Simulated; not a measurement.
Results of a calculation; reference values are marked as such.
All-electron atom: Ar V in [Ne] 3s2 3p2.

Level of theory: Dirac Kohn-Sham, BLYP, spin-unpolarised, spherical densities, finite nucleus; open shells fill j = l - 1/2 first; Fermi nuclear charge, rms radius 3.4274 fm (a radial shooting solver on a logarithmic mesh with Libxc functionals).

Energy parts (eV):
| part | energy |
|---|---|
| total | -14262.737 |
| kinetic | 14353.594 |
| electron-nucleus | -33117.608 |
| Hartree | 5293.068 |
| exchange-correlation | -791.791 |

Orbitals (lengths in bohr, moments of r in powers of bohr; r(max) is where P^2 peaks; r(90%) holds 90 % of the orbital's charge):
| orbital | occ. | eigenvalue (eV) | <r> | r(max) | r(90%) | small-component weight |
|---|---|---|---|---|---|---|
| 1s1/2 | 2 | -3192.455 | 0.08571 | 0.05605 | 0.153 | 4.12e-03 |
| 2s1/2 | 2 | -364.7717 | 0.4130 | 0.3381 | 0.645 | 6.65e-04 |
| 2p1/2 | 2 | -299.7267 | 0.3733 | 0.2786 | 0.619 | 6.44e-04 |
| 2p3/2 | 4 | -297.4678 | 0.3757 | 0.2804 | 0.622 | 6.39e-04 |
| 3s1/2 | 2 | -81.4206 | 1.254 | 1.111 | 1.85 | 1.42e-04 |
| 3p1/2 | 2 | -65.5415 | 1.334 | 1.161 | 2.01 | 1.24e-04 |
| 3p3/2 | 0 | -65.2623 | 1.339 | 1.165 | 2.02 | 1.23e-04 |

The highest occupied level is 3p1/2 at -65.541 eV. The density falls to 0.001 e/bohr^3 at r = 2.79 bohr. For comparison, the ionisation energy in NIST's Atomic Spectra Database is 74.8 eV (semi-empirical). In exact Kohn-Sham theory the highest level is minus the ionisation energy, but local and semilocal functionals leave it too shallow, through self-interaction and a potential that decays too fast; potentials with the right tail come closer. The electron density at the nucleus is 4351 e/bohr^3.

Beside tabulated values, note that spin-unpolarised runs miss the spin-polarisation part of the exchange energy of open shells.

Run time: the calculation behind this needed 0.07 s on one thread (processor not recorded).
